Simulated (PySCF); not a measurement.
C$_{5}$H$_{16}$BNSi$_{2}$: full NMR table

```
Formula                               : C5H16BNSi2
SMILES                                : [SiH3]N([SiH3])[C@@H]1CBCCC1
Point group of the computed structure : C1
Carbon signals                        : 5
Proton signals                        : 11
```

Atom-mapped SMILES (the numbers label the heavy atoms): `[SiH3:1][N:2]([SiH3:3])[C@@H:4]1[CH2:5][BH:6][CH2:7][CH2:8][CH2:9]1`. Each H is labelled by its parent atom. Ha(C5), Ha(C7), Ha(C8), Ha(C9) are cis to N2 on the ring; Hb(C5), Hb(C7), Hb(C8), Hb(C9) are trans to N2 on the ring.

[PySCF: shieldings: GIAO PBE0/pcSseg-1; geometry from PBE0-D3(BJ)/def2-SVP; no solvent; averaged over atoms made equivalent by symmetry, fast rotation or ring inversion; single conformer; non-relativistic]

Referencing at the same level of theory: 1H (σ = 31.27 ppm), 13C (σ = 184.41 ppm), 29Si (σ = 351.99 ppm) vs TMS; 11B (σ = 100.73 ppm) vs BF3·OEt2; NH3 for 15N (σ = 265.67 ppm).

```tsv
carbon	δC, type	δH (multiplicity)	HMBC from (2–3 bonds)	span of the C tensor (ppm)
C4	56.4, CH	2.70 (m)	H(B6), H(Si1)/H(Si3), Hb(C5), Ha(C8), Hb(C9), Hb(C8), Ha(C5), Ha(C9)	49
C5	36.6, CH2	Hb(C5) 2.30 (m); Ha(C5) 1.37 (m)	H(B6), H(C4), Hb(C7), Hb(C9), Ha(C9), Ha(C7)	36
C7	29.4, CH2	Ha(C7) 0.70 (m); Hb(C7) 2.04 (m)	H(B6), Hb(C5), Ha(C8), Hb(C9), Hb(C8), Ha(C5), Ha(C9)	53
C8	26.1, CH2	Hb(C8) 1.52 (m); Ha(C8) 1.93 (m)	H(B6), H(C4), Hb(C7), Hb(C9), Ha(C9), Ha(C7)	21
C9	38.4, CH2	Hb(C9) 1.89 (m); Ha(C9) 1.36 (m)	H(C4), Hb(C5), Hb(C7), Ha(C8), Hb(C8), Ha(C5), Ha(C7)	19
```

Other nuclei:
```tsv
atoms	nucleus	environment	δ (ppm)	σ (ppm)
H(B6)	1H	hydrogen on a boron bonded to 2 C, in a 6-membered ring	7.62	23.64
H(Si1)/H(Si3)	1H	hydrogen on a silicon bonded to N	4.65	26.62
Si1/Si3	29Si	silicon bonded to N, 3 H	-54.6	406.6
B6	11B	boron bonded to 2 C, H, in a 6-membered ring	87.7	13.1
N2	15N	nitrogen bonded to C, 2 Si	23.3	242.4
```

δC 56.4: sp3 CH bonded to N; deshielded by the electronegative neighbour. δC 38.4, 26.1: sp3 CH2 in a ring; saturated and bonded to C and H only. δH 7.62: hydrogen on a boron bonded to 2 C, in a 6-membered ring. δH 4.65: hydrogen on a silicon bonded to N. δH 2.70: hydrogen on an sp3 CH bonded to N; its carbon carries N, hence the downfield position.

Hydrogens on boron are broadened and split by 11B (spin 3/2, 80 %) and 10B (spin 3). A carbon bonded to boron is broadened by the quadrupolar boron nucleus and is often missing from a measured spectrum. Shifts are as computed. Against solution values, carbons near 30 ppm lie about +2 ppm off and those near 130 ppm about +5 ppm. Of 1309 compounds with measured shifts, 239 miss one by over three times the rms of a fit or turn the order of signals round; such compounds aren't used in these exercises. Experimental scales use liquid or dissolved standards, which lie at an offset from isolated NH3 (liquid NH3: subtract about 20 ppm). No couplings were computed; multiplicities are counted from neighbouring protons, with m where these are inequivalent, close in shift, in a saturated or five-membered ring or joined by F or P, and br s for small geminal =CH2 splittings.

Run time: the PBE0/pcSseg-1 NMR shielding run behind this (25 atoms in its input) needed 62 s of wall time on one thread of Arm Neoverse V1, with a peak memory of 1.3 GiB. The host was shared, so the time is rough.
